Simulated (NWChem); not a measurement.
# AlPH$_{6}$O; SMILES of its parts P.[OH][AlH2]

```xyz
9

Al    -0.6479     0.9270    -0.0027
H     -1.4495     0.8652     1.3826
H     -1.3938     0.7711    -1.4040
O      0.8593     1.7673    -0.0644
H      1.2587     2.1712     0.7072
P      0.1426    -1.5558    -0.0017
H      0.9115    -2.1153     1.0521
H      0.9435    -1.9894    -1.0887
H     -0.8607    -2.5562    -0.0738
```
Atoms are numbered in this order, from 1.

Program: NWChem. All runs use the structure optimised with PBE0/def2-SVP. Ions are spin-unrestricted doublets at the neutral geometry; other ion states weren't tried.

```json
[
 {"level": "B3LYP/def2-SVP", "−ε(HOMO) (eV)": "7.25"},
 {"level": "PBE/def2-SVP", "−ε(HOMO) (eV)": "6.08"},
 {"level": "LRC-wPBEh/def2-SVP", "−ε(HOMO) (eV)": "9.32"},
 {"level": "LDA (Slater exchange, VWN5)/def2-SVP", "−ε(HOMO) (eV)": "6.12"},
 {"level": "BHandHLYP/def2-SVP", "−ε(HOMO) (eV)": "8.74"}
]
```
